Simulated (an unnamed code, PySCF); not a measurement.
Isomers of C2H7BO. Gas-phase values, no solvent. One relaxed conformer stands for each flexible species; it need not be the lowest. Strings in code marks are SMILES.

Quantity: electronic energy of isomers of C2H7BO relative to `CB(C)O` (C–B–O–H torsion 2°), in kJ/mol.

Level 1: PBE-D3(BJ)/def2-TZVP // PBE0-D4/def2-TZVP (PySCF)
Level 2: frozen-core MP2/cc-pVTZ // PBE0-D4/def2-TZVP (unnamed code)
Level 3: PBE/6-31G* // PBE0-D4/def2-TZVP (PySCF)
Level 4: frozen-core MP2/6-31G* // PBE0-D4/def2-TZVP (PySCF)

```json
[
 {"species": "`CBOC` (C–B–O–C torsion 180°)", "level 1": "92.9", "level 2": "100.6", "level 3": "66.8", "level 4": "76.0"},
 {"species": "`BCOC`", "level 1": "328.9", "level 2": "348.3", "level 3": "304.4", "level 4": "322.0"},
 {"species": "`B[C@@H](C)O`", "level 1": "293.4", "level 2": "305.6", "level 3": "286.8", "level 4": "294.6"},
 {"species": "`CCBO` (C–C–B–O torsion 0°, C–B–O–H torsion 0°)", "level 1": "57.2", "level 2": "57.0", "level 3": "50.2", "level 4": "50.7"},
 {"species": "`BOCC` (B–O–C–C torsion 115°)", "level 1": "133.5", "level 2": "138.0", "level 3": "101.7", "level 4": "105.8"}
]
```
